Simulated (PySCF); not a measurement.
These 3 structures share the formula C3H7ClSi2. Method used: PBE0-D3(BJ)/def2-SVP geometry optimisation, gas phase (PySCF). One conformer each; no zero-point energy, no entropy. No frequencies were run at this level. Point groups hold within 0.08 Å.

Task: Order them by energy at this level, lowest first, and give relative energies in kJ/mol.
A. `C1([SiH2][SiH2]CC=1)Cl`
B. `[SiH3]C=C=C([SiH3])Cl`
C. `CC#C[Si@@H]([SiH3])Cl`

Result: C (0.0), A (15.7), B (176.6).

As drawn, the lowest has a C≡C bond and an Si–Si bond, which the highest lacks; the highest has cumulated double bonds and a C=C bond outside aromatic rings, which the lowest lacks.

| SMILES | E (Eh) | E rel (kJ/mol) | dipole (D) | point group | A, B, C (MHz) |
| --- | --- | --- | --- | --- | --- |
| CC#C[Si@@H]([SiH3])Cl | -1156.76705 | 0.0 | 2.80 | C1 | 2074, 998.3, 727.1 |
| ClC1=CC[SiH2][SiH2]1 | -1156.76107 | 15.7 | 1.88 | Cs | 3617, 1195, 923.0 |
| [SiH3]C=C=C([SiH3])Cl | -1156.69977 | 176.6 | 1.49 | C1 | 2629, 866.1, 703.9 |

Task: As an exercise, what shares would exp(−E/RT) give at 500 K from these electronic energies alone (no entropy, no degeneracies)?

Result: RT = 4.157 kJ/mol: CC#C[Si@@H]([SiH3])Cl 97.8 %, ClC1=CC[SiH2][SiH2]1 2.2 %, [SiH3]C=C=C([SiH3])Cl under 0.1 %.

Timing: 3 timed runs behind this (PBE0-D3(BJ)/def2-SVP geometry optimisation; inputs of 13 atoms) took 24 to 45 s of wall time each, on one thread of various Arm Neoverse and Intel Xeon processors. The hosts were shared, so the times are rough.
